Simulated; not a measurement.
Reactions of `F[SiH2][SiH2]F`.

Gas-phase electronic energies from the program, PBE0-D4/def2-TZVP geometries. CCSD(T)/CBS adds triple-zeta CCSD(T) − MP2 to the extrapolated MP2 energy (def2 sets, frozen cores). This one scheme is used for every species, atoms too. Functionals use def2-TZVPP. B3LYP here is the variant with VWN-RPA as its local correlation; programs differ in this. Open shells (•) are unrestricted, without spin–orbit coupling. Each species was taken in one conformer, which may not be the lowest.

| reaction | B3LYP-D4 (kJ/mol) | B2PLYP (kJ/mol) | CCSD/CBS(def2) (kJ/mol) | PBE0-D4 (kJ/mol) |
| --- | --- | --- | --- | --- |
| `F[SiH2][SiH2]F` + `CBO` → `CBO[SiH2]F` + `F[SiH3]` | -121 | -128 | -129 | -106 |
| `F[SiH2][SiH2]F` + CH₃NH₂ → `CN[SiH2]F` + `F[SiH3]` | -92 | -97 | -96 | -82 |
| `F[SiH2][SiH2]F` + `BN[SiH3]` → `BN([SiH3])[SiH2]F` + `F[SiH3]` | -74 | -77 | -81 | -65 |
| `F[SiH2][SiH2]F` + `SS` → `F[SiH2]SS` + `F[SiH3]` | -78 | -82 | -82 | -77 |
| `F[SiH2][SiH2]F` → H• + `F[SiH][SiH2]F`• | 390 | 391 | 402 | 377 |
| `F[SiH2][SiH2]F` + `CO[SiH2]N` → `CO[SiH2]N[SiH2]F` + `F[SiH3]` | -93 | -98 | -99 | -83 |

Question: Give the CCSD(T)/CBS values in the same order. (Best estimate.)

Answer: Computed: -126, -96, -82, -85, 402, -99 kJ/mol.

Largest T1 diagnostic: 0.015, for `F[SiH][SiH2]F`•.

Wall times of runs on species here (4 to 14 atoms): PBE0-D4/def2-TZVPP single point (13 runs), 0.55 to 3.5 s each on 2 to 4 threads, plus one NVIDIA H100 GPU for one of the runs; PBE0-D4/def2-TZVP vibrational analysis (8 runs), 7.5 s to 3.2 min each on 2 to 4 threads. They ran on various AMD EPYC, Arm Neoverse and Intel Xeon processors (where recorded). Some hosts and some GPUs were shared, and the program was a development build.
